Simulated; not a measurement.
The cluster Si₃C₅. The state is a triplet with charge 0. Geometry PBE-D4/def2-SVP; atoms count from 1.

```xyz
8

Si   -2.538    0.262   -0.311
Si   -0.221   -2.087   -1.483
Si    2.094    1.385    1.361
C    -0.767   -0.507   -0.499
C    -0.920    0.727    0.323
C     1.325    0.063    0.300
C     0.354    1.047    0.791
C     0.674   -0.890   -0.483
```

At PBE0-D4/def2-TZVP a singlet of charge 0 lies 1.90 eV below the triplet, each at its own geometry. The structure comes from a short search, and lower isomers may exist.

(1) Estimate the Mulliken populations from the PBE0/def2-TZVP orbitals of the program.

(2) Where does the spin sit?

(3) And the Mayer bond orders between heavy atoms (over 0.3)?

## Answers

(1) 
```tsv
atom	charge (e)	spin (α − β)
Si1	0.23	0.15
Si2	0.23	0.15
Si3	0.05	1.05
C4	-0.07	0.13
C5	-0.16	0.04
C6	-0.06	0.22
C7	-0.06	0.22
C8	-0.16	0.04
```
Mulliken values depend strongly on the basis.

(2) Summed by element: Si 1.35, C 0.65, of 2 unpaired in all. Largest on single atoms: Si3 1.05, C6 0.22, C7 0.22.

(3) Si1–C4 0.83 (1.94 Å); Si1–C5 1.17 (1.80 Å); Si2–C4 0.83 (1.94 Å); Si2–C8 1.17 (1.80 Å); Si3–C6 0.97 (1.86 Å); Si3–C7 0.97 (1.86 Å); C4–C5 0.90 (1.49 Å); C4–C8 0.90 (1.49 Å); C5–C7 1.39 (1.39 Å); C6–C7 1.10 (1.47 Å); C6–C8 1.39 (1.39 Å).
